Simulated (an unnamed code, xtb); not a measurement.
C3H8OSSi2: 3 structures ranked

3 gas-phase structures of C3H8OSSi2, from a drawn sample of its isomers (lower ones may exist). Each was relaxed with GFN2-xTB; where two conformers were screened, the lower at r2SCAN-D4/def2-SVP is listed:

A. `C#C[SiH2]O[SiH2]SC`, a singlet
B. `C#C[Si@H](O[SiH3])SC`, a singlet
C. `C1[C@@H]2O[SiH2][C@H]1S[SiH2]2`, a singlet

Problem. Estimate their order in r2SCAN-D4/def2-SVP energy at these geometries, lowest first.

Solution. Calculated order at r2SCAN-D4/def2-SVP: C (0.0), A (8.4), B (9.3) kcal/mol. Less than 1 kcal/mol parts A and B, so the order within that pair means little. CCSD(T)/def2-SVP + ΔMP2/def2-TZVPP after further relaxation puts A lowest instead.

Energies above the lowest of each column, in kcal/mol; the last columns are at PBE-D3(BJ)/def2-SVP geometries:

| structure | GFN2-xTB | HF/STO-3G | r2SCAN-D4/def2-SVP | PBE-D3(BJ)/def2-SVP | CCSD(T)/def2-SVP + ΔMP2/def2-TZVPP |
| --- | --- | --- | --- | --- | --- |
| C | 0.0 | 0.0 | 0.0 | 0.0 | 5.9 |
| A | 10.6 | 55.2 | 8.4 | 11.6 | 0.0 |
| B | 12.4 | 53.5 | 9.3 | 13.9 | 1.7 |

CCSD(T)/def2-SVP + ΔMP2/def2-TZVPP puts A lowest; GFN2-xTB picks C, HF/STO-3G picks C, r2SCAN-D4/def2-SVP picks C, PBE-D3(BJ)/def2-SVP picks C. CCSD(T)/def2-SVP + ΔMP2/def2-TZVPP orders those it was run on as A (0.0), B (1.7), C (5.9) kcal/mol. Flexible structures stand in one conformer each, not always the lowest. A keeps a small imaginary mode. The ΔMP2 step shifts differences by up to 5.5 kcal/mol, which makes them less sure. ΔMP2 is the change of the MP2 energy from the smaller to the larger basis.

Programs: unnamed code, xtb 6.7.1.

Wall time of the runs with 15 atoms in the input: unnamed code (15 runs), 0.22 to 69 s each. They ran on 4 threads of Arm Neoverse V1. Each time covers all that its run computed. The hosts were shared, so the times are rough. The unnamed code was a development build.
